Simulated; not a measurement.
Reactions of `O=C1OC1[SiH3]`.

Isolated molecules relaxed with PBE0-D4/def2-TZVP; ΔE leaves out vibrations. CCSD(T)/CBS is the MP2 limit (def2-TZVPP, def2-QZVPP) plus CCSD(T) − MP2 in def2-TZVPP, frozen cores. This one scheme is used for every species. Functionals use def2-TZVPP. def2 core potentials past Kr. For Cd outer-core shells are correlated without core-valence functions, which leaves a few kJ/mol of doubt a bond. One conformer a species, not always the lowest.

```
                                                                    reaction  PBE-D4 (eV)  ωB97M-V (eV)  r2SCAN-D4 (eV)  MP2/CBS(def2) (eV)
         `O=C1OC1[SiH3]` + `F[CH2][AlH2]` → `[AlH2][CH2][SiH3]` + `O=C1OC1F`        -0.69         -0.68           -0.73               -0.70
       `O=C1OC1[SiH3]` + `[SiH3]B[SiH3]` → `[SiH3]B[SiH2][SiH3]` + `O=C1CO1`        -0.36         -0.17           -0.28               -0.16
    `O=C1OC1[SiH3]` + `[OH][AlH][SiH3]` → `[SiH3][O][AlH][SiH3]` + `O=C1CO1`        -1.01         -1.16           -1.15               -1.17
      `O=C1OC1[SiH3]` + `[NH2][AlH][OH]` → `[OH][AlH][NH][SiH3]` + `O=C1CO1`        -0.52         -0.60           -0.58               -0.61
       `O=C1OC1[SiH3]` + `O[SiH2][SiH3]` → `[SiH3]O[SiH2][SiH3]` + `O=C1CO1`        -0.98         -1.14           -1.11               -1.16
`O=C1OC1[SiH3]` + `[OH][Cd][O][SiH3]` → `[SiH3][O][Cd][O][SiH3]` + `O=C1CO1`        -0.96         -1.15           -1.11               -1.15
   `O=C1OC1[SiH3]` + `O[SiH](F)[SiH3]` → `F[SiH]([SiH3])O[SiH3]` + `O=C1CO1`        -0.97         -1.11           -1.09               -1.13
```

(1) Give the CCSD(T)/CBS values in the same order. (An estimate is asked.)

Largest T1 diagnostic: 0.017, for `O=C1CO1`.

Answers

(1) The program gave: -0.65, -0.20, -1.16, -0.60, -1.14, -1.13, -1.12 eV.

Wall-clock times of runs on species here (6 to 13 atoms): PBE-D4/def2-TZVPP single point (17 runs), 1.1 to 3.7 s each on 2 to 4 threads, plus one NVIDIA H100 GPU for one of the runs; PBE0-D4/def2-TZVP vibrational analysis (15 runs), 37 s to 5 min each on 2 to 4 threads, plus one NVIDIA H100 GPU for one of the runs. They ran on various AMD EPYC, Arm Neoverse and Intel Xeon processors (where recorded). Some hosts and some GPUs were shared, and the program was a development build.
